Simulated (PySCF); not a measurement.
Excitations are Tamm–Dancoff values on a coarser integration grid. The basis has no diffuse functions, so Rydberg states are missing or too high.

Z-matrix (Å, degrees):
```
C
H 1 1.0923
H 1 1.0976 2 108.28
O 1 1.4182 2 105.67 3 -119.69
H 4 0.9612 1 108.39 2 169.38
C 1 1.5113 2 109.74 3 120.79
H 6 1.0936 1 110.11 2 -59.59
H 6 1.1030 7 107.38 1 119.02
O 6 1.4049 7 107.63 8 119.50
H 9 0.9640 6 106.27 7 162.51
```
Charge 0, spin multiplicity 1.

### Question
Estimate the total energy, HOMO–LUMO gap, S1 oscillator strength, dipole moment and T1 excitation (TDA) that PySCF with PBE-D3(BJ)/def2-TZVP // PBE0-D3(BJ)/def2-TZVP returns for this input.

### Answer

The total energy is -6260.98 eV and the HOMO–LUMO gap is 5.93 eV. The S1 oscillator strength is 0.011. The dipole moment is 2.21 D. The T1 excitation (TDA) is 5.82 eV.
